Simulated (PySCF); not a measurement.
## Finite-field polarisability of At (astatine, neutral)

[Xe] 4f14 5d10 6s2 6p5, 2P determinant. Calculation: PySCF 2.14, in aug-cc-pwCVTZ-PP with ECP60MDF (8s7p6d4f1g, 96 functions); a scalar-relativistic core potential. Frozen: 5s2 5p6 5d10. Energy changes in a uniform field (μhartree):

```csv
axis,F (au),HF,MP2,CCSD,CCSD(T)
x,0.0024,-99.132,-101.821,-101.805,-102.276
x,0.0048,-396.630,-407.396,-407.336,-409.221
y,0.0022,-96.837,-99.579,-99.324,-99.954
y,0.0044,-387.512,-398.497,-397.478,-400.003
```

By symmetry the remaining axis equals y.

Question: Derive α along x at CCSD(T) from the two fields.

Answer: With ΔE = −αF²/2 − γF⁴/24, α = −(16 ΔE(F) − ΔE(2F))/(6F²) = 35.51 bohr³.

Question: And the mean polarisability at each level?

Answer: The components xx, yy, zz at CCSD(T) are 35.51, 41.30, 41.30, the third axis being equal by symmetry to one of the two computed. Means: HF 38.15, MP2 39.21, CCSD 39.14, CCSD(T) 39.37 bohr³. Reference: 42 ± 4 bohr³ (recommended; Schwerdtfeger and Nagle, table of static dipole polarizabilities (2023 update)).

Spin-orbit coupling, absent here, splits the open shell strongly.
